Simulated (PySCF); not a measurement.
Species: C8H9NS.
Geometry (GFN2-xTB, Å), atoms numbered from 1 in this order:
```
atom  x, y, z in Å
C1    -2.3907   -0.1781    1.1852
C2    -1.8963    0.8784    0.2699
S3    -1.9742    2.4617    0.6232
C4    -1.2440    0.3977   -0.9919
C5     0.1675    0.0038   -0.6266
C6     1.2356    0.8652   -0.8520
C7     2.5010    0.4634   -0.4599
C8     2.6564   -0.7750    0.1438
C9     1.5261   -1.5546    0.3308
N10    0.3162   -1.1752   -0.0399
H11   -1.6318   -0.9581    1.2715
H12   -2.6343    0.2282    2.1631
H13   -3.2842   -0.6400    0.7620
H14   -1.7683   -0.4797   -1.3730
H15   -1.2272    1.1889   -1.7404
H16    1.0764    1.8244   -1.3193
H17    3.3524    1.1086   -0.6204
H18    3.6256   -1.1224    0.4655
H19    1.5841   -2.5280    0.8010
```

Computed at PBE0/pcSseg-1 (PySCF, non-relativistic), with Q(33S) = −0.0678 b, Q(14N) = 0.02044 b: S3, 33S (I = 3/2): χzz = 45.78 MHz, η = 0.188; N10, 14N (I = 1): χzz = -5.198 MHz, η = 0.328.

(1) Find the zero-field quadrupole resonance frequencies of 33S at S3.

(2) Where would the pure quadrupole (NQR) lines of 14N at N10 fall for the rigid, isolated species?

## Answers

(1) From ν = (|χ|/2)√(1 + η²/3): ν = 23.03 MHz (thiocarbonyl sulfur).

(2) From ν± = (3/4)|χ|(1 ± η/3) and ν0 = |χ|η/2: ν+ 4.325 MHz, ν− 3.471 MHz, ν0 0.854 MHz (pyridine-type nitrogen).

In a crystal, neighbours and librations shift these lines. GFN2-xTB bond lengths can be off by several hundredths of an ångström, more for odd bonds, and the gradients follow them. The small basis limits the accuracy of the gradients.

One conformer stands for the species.

Run time: the PBE0/pcSseg-1 NMR shielding run behind this (19 atoms in its input) took 48 s (wall time) on one thread (processor not recorded).
